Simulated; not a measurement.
**Abstraction of Cl: C2H5Cl2Ga + SnH2Cl → C2H5ClGa + SnH2Cl2**

Species: C2H5Cl2Ga `C[CH2][Ga]([Cl])[Cl]`, singlet; SnH2Cl `[Cl][SnH2]`, doublet; C2H5ClGa `C[CH2][Ga][Cl]`, doublet; SnH2Cl2 `[Cl][SnH2][Cl]`, singlet. A radical takes Cl: the energy is the difference in strength between the Ga–Cl bond broken and the Sn–Cl bond made.

Shapes, held fixed at every level: PBE0-D4/def2-TZVP. Flexible molecules stand in one conformer, not always the lowest. Programs: an electronic-structure code. Electronic energies: no zero-point or thermal term.

```
             level                    kind  ΔE (kJ/mol)  less CCSD(T)/def2-TZVPP core time (sum over the molecules)
       HF/def2-SVP            Hartree–Fock        +61.8                     +5.0                                  –
 PBE-D4/def2-TZVPP                     GGA        +46.4                    -10.4                               37 s
wB97M-V/def2-TZVPP  range-separated hybrid        +50.5                     -6.3                              3 min
 B2PLYP/def2-TZVPP           double hybrid        +51.1                     -5.7                               79 s
  CCSD(T)/def2-SVP   coupled cluster or CI        +66.8                    +10.0                            2.1 min
     CCSD/def2-SVP   coupled cluster or CI        +66.8                    +10.0                                  –
CCSD(T)/def2-TZVPP   coupled cluster or CI        +56.8                      0.0                             57 min
```

The highest level, CCSD(T)/def2-TZVPP, gives ΔE = +56.8 kJ/mol; the levels span +46.4 to +66.8. The column of differences is taken from that level and isn't an error. No measured value is set beside it here. Open shells run unrestricted. For atoms past krypton def2 sets carry core potentials with scalar relativity. Relativity is left out for Ga. Outer-core shells of Ga, Sn are correlated in most correlated rows, in sets that cover them unevenly. Core time is wall time times threads, on shared x86 and Arm servers, and rough.

Run times: 23 timed runs behind this (inputs of 4 to 10 atoms) took 0.85 s to 8.9 min of wall time each (median 8 s), on 2 to 4 threads of Arm Neoverse V1 (where recorded). Of these: PBE-D4/def2-TZVPP single point (4 runs), 0.85 to 4.4 s each; CCSD(T)/def2-SVP single point (4 runs), 1.1 to 20 s each; wB97M-V/def2-TZVPP single point (4 runs), 3.6 to 22 s each; PBE0-D4/def2-TZVP vibrational analysis (3 runs), 9.5 s to 3.9 min each; CCSD(T)/def2-TZVPP single point (4 runs), 7 s to 8.9 min each. The times give a sense of scale, and aren't a controlled comparison. Some hosts were shared, so the times are rough. The program was a development build.
